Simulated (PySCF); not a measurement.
**Relativistic effects on the NMR shieldings of `[NH3]->[Ru](<-[NH3])(<-[C-]#[O+])(<-[C-]#[O+])<-[C-]#[O+]`, C$_{3}$H$_{6}$N$_{2}$O$_{3}$Ru**

Geometry (Å), atoms numbered from 1 in this order:
```xyz
15

Ru    0.4634   -0.0044    0.2465
N    -1.6537   -0.0304    0.9071
H    -2.1544   -0.8736    0.6314
H    -2.1926    0.7731    0.5883
H    -1.6612   -0.0047    1.9261
N    -0.3452    0.0086   -1.9760
H    -1.2605   -0.3976   -2.1650
H     0.3211   -0.5274   -2.5293
H    -0.3517    0.9520   -2.3585
C     2.2295    0.0080   -0.2803
O     3.3256    0.0105   -0.6381
C     0.6884    1.6692    1.0847
O     0.8909    2.5942    1.7533
C     0.7247   -1.6673    1.0908
O     0.9430   -2.5865    1.7630
```

[PySCF 2.14.0: GIAO shieldings; PBE0/pcSseg-1 (x2c-TZVPall-2c with s functions decontracted on Ru), gas phase, Gaussian nuclear model, PBE0-D3(BJ)/def2-SVP geometry]

Equivalent atoms are averaged.

Isotropic shieldings, spin-free X2C:
| atoms | σ (ppm) |
| --- | --- |
| Ru1 | -1364 |
| O11/O13/O15 | -104.8 |
| N2/N6 | 273.4 |
| C10/C12/C14 | -47.3 |
| H3/H4/H5/H7/H8/H9 | 29.86 |

**Question.** What does spin–orbit coupling add to each value?

**Answer.** 
```json
{"atoms": "Ru1", "place against the nearest atom past Zn": "itself", "spin change": "+557", "σ, full (ppm)": "-807"}
{"atoms": "O11/O13/O15", "place against the nearest atom past Zn": "2 bonds away", "spin change": "+0.8", "σ, full (ppm)": "-104.0"}
{"atoms": "N2/N6", "place against the nearest atom past Zn": "bonded", "spin change": "+13.8", "σ, full (ppm)": "287.2"}
{"atoms": "C10/C12/C14", "place against the nearest atom past Zn": "bonded", "spin change": "+9.5", "σ, full (ppm)": "-37.7"}
{"atoms": "H3/H4/H5/H7/H8/H9", "place against the nearest atom past Zn": "2 bonds away", "spin change": "-0.09", "σ, full (ppm)": "29.77"}
```

Spin change: spin–orbit X2C less spin-free X2C; at a heavy nucleus it also holds the spin-dependent field terms, which shield all compounds of the element alike (a few ppm at F already). Among H and C the largest spin change is at C10/C12/C14 (bonded): shielded by 9.5 ppm, so its chemical shift falls against a spin-free estimate.

**Question.** How much does spin–orbit coupling lower the total energy, and what happens to the HOMO–LUMO gap?

**Answer.** With screened-nuclear spin–orbit coupling the energy falls by 9.7 eV, nearly all of it in the cores of the heavy atoms; the gap goes from 4.36 to 4.34 eV.

Of two timed runs behind this (inputs of 15 atoms), the shorter needed 2.1 min of wall time and the longer 7.6 min, on one thread of Arm Neoverse V1. The hosts were shared with other jobs, which can slow a run.
